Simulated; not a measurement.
Species: Pa4+. Configuration: [Rn] 5f1.

Method: scalar-relativistic Kohn-Sham, LDA (Slater exchange, Perdew-Wang correlation), spin-polarised, spherical densities, finite nucleus; open shells are filled with parallel spins first (spin-orbit coupling, left out, can overturn this in heavy ions); Fermi nuclear charge, rms radius 5.6995 fm; computed with a radial shooting solver on a logarithmic mesh with Libxc functionals.

Energy parts (eV):
| part | energy |
|---|---|
| total | -739455.65 |
| kinetic | 864426.52 |
| electron-nucleus | -1864376.88 |
| Hartree | 272678.92 |
| exchange-correlation | -12184.21 |

Orbitals (lengths in bohr, moments of r in powers of bohr; r(max) is where P^2 peaks):
orbital  occ.  eigenvalue (eV)   <1/r>      <r^2>    r(max)
1s up       1        -112842.9   120.1  0.0002705  0.008298
1s down     1        -112842.9   120.1  0.0002705  0.008298
2s up       1        -21045.86   28.31   0.004046   0.04917
2s down     1        -21045.86   28.31   0.004046   0.04917
2p up       3        -17575.93   23.81   0.003593   0.04185
2p down     3        -17575.93   23.81   0.003593   0.04185
3s up       1        -5322.093   10.45    0.02591    0.1391
3s down     1        -5322.005   10.45    0.02591    0.1391
3p up       3        -4355.584   9.178    0.02765    0.1415
3p down     3        -4355.493   9.178    0.02765    0.1415
3d up       5        -3498.317   8.529    0.02300    0.1155
3d down     5        -3498.245   8.529    0.02300    0.1155
4s up       1        -1373.641   4.558     0.1200    0.3098
4s down     1        -1373.574   4.558     0.1200    0.3098
4p up       3        -1057.495   4.021     0.1397    0.3306
4p down     3        -1057.433   4.021     0.1397    0.3306
4d up       5        -733.3473   3.633     0.1528    0.3338
4d down     5        -733.2805   3.633     0.1528    0.3338
4f up       7        -387.7793   3.287     0.1539    0.2904
4f down     7        -387.6845   3.288     0.1538    0.2904
5s up       1        -332.7070   2.049     0.5191    0.6459
5s down     1        -332.3882   2.050     0.5187    0.6457
5p up       3        -235.2095   1.770     0.6600    0.7174
5p down     3        -234.7953   1.772     0.6593    0.7171
5d up       5        -131.1971   1.464     0.9254    0.8144
5d down     5        -130.6777   1.465     0.9243    0.8139
5f up       1         -38.5114  0.9437      2.267     1.084
5f down     0         -37.9583  0.9415      2.287     1.084
6s up       1         -81.9018  0.8931      2.423     1.369
6s down     1         -81.3433  0.8917      2.430     1.369
6p up       3         -57.1180  0.7331      3.469     1.613
6p down     3         -56.6685  0.7307      3.488     1.616

The highest occupied level is 5f up at -38.511 eV. Spin moment in Bohr magnetons: 1. Summed over all electrons, <r^2> = 47.47 bohr^2, which gives a Langevin (diamagnetic) susceptibility term of -37.6 x 10^-6 cm^3/mol. The electron density at the nucleus is 6.27e+06 e/bohr^3 (large components only). The density falls to 0.001 e/bohr^3 at r = 3.46 bohr. The spin density at the nucleus is -3.122 e/bohr^3 (1s 0.008, 2s -0.324, 3s -1.566, 4s 1.226, 5s -8.011, 6s 5.544).

Timing: the run behind this took 0.33 s on one thread (processor not recorded).
